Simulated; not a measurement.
Results of a calculation; reference values are marked as such.
Exchange energies: the exact (Fock) value of the Kohn-Sham orbitals and density-functional approximations, as 100 (|E| - |E exact|)/|E exact|, negative where the magnitude is too small. Species: Xe [Xe]; Cn [Rn] 5f14 6d10 7s2. Code: a radial shooting solver on a logarithmic mesh with Libxc functionals. Model: non-relativistic Kohn-Sham, r2SCAN, spin-polarised, spherical densities, point nucleus; meta-GGA in the generalised Kohn-Sham scheme. Every spin shell is full or empty, so the densities are truly spherical. Functionals are evaluated on that one density, not self-consistently.

[
 {"functional": "exact (hartree)", "Xe": "-179.064", "Cn": "-595.326"},
 {"functional": "LDA", "Xe": "-4.74", "Cn": "-3.29"},
 {"functional": "B88", "Xe": "-0.01", "Cn": "+0.01"},
 {"functional": "RPBE", "Xe": "-0.28", "Cn": "-0.27"},
 {"functional": "PW91", "Xe": "-0.04", "Cn": "0.00"},
 {"functional": "PW86", "Xe": "-0.25", "Cn": "-0.53"},
 {"functional": "OPTX", "Xe": "+1.27", "Cn": "+2.24"},
 {"functional": "WC", "Xe": "-0.86", "Cn": "-0.57"},
 {"functional": "B86b", "Xe": "-0.04", "Cn": "-0.06"},
 {"functional": "G96", "Xe": "+0.32", "Cn": "+0.44"},
 {"functional": "APBE", "Xe": "+0.26", "Cn": "+0.14"},
 {"functional": "revTPSS", "Xe": "-0.95", "Cn": "-0.90"},
 {"functional": "MS2", "Xe": "-0.63", "Cn": "-0.71"},
 {"functional": "MVS", "Xe": "+0.06", "Cn": "+0.01"}
]

Of two timed runs behind this, the shorter took 0.21 s of wall time and the longer 0.39 s, on one thread (processor not recorded).
